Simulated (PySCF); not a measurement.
Method: PBE0-D4/def2-TZVP (PySCF). Isolated molecules, 0 K electronic values unless said otherwise. One relaxed conformer stands for a flexible species; it need not be the lowest. Excitations are Tamm–Dancoff values on a coarser integration grid. The basis has no diffuse functions, so Rydberg states are missing or too high.

Reference species (SMILES): `CC(=O)[SiH2]Cl` (O–C–Si–Cl torsion 180°) (neutral, multiplicity 1).

The HOMO–LUMO gap is 5.69 eV and the S1–T1 gap (TDA) is 0.76 eV. The HOMO is -7.20 eV.

Changed species: `[SiH2](Cl)[SeH]` (Cl–Si–Se–H torsion 72°) (X = selanyl; the reference has X = acetyl).

What does the change do to the HOMO–LUMO gap, S1–T1 gap (TDA) and HOMO?

the HOMO–LUMO gap goes up by 1.45 eV, to 7.14 eV; the S1–T1 gap (TDA) falls by 0.27 eV, to 0.49 eV; the HOMO decreases by 0.26 eV, to -7.46 eV.
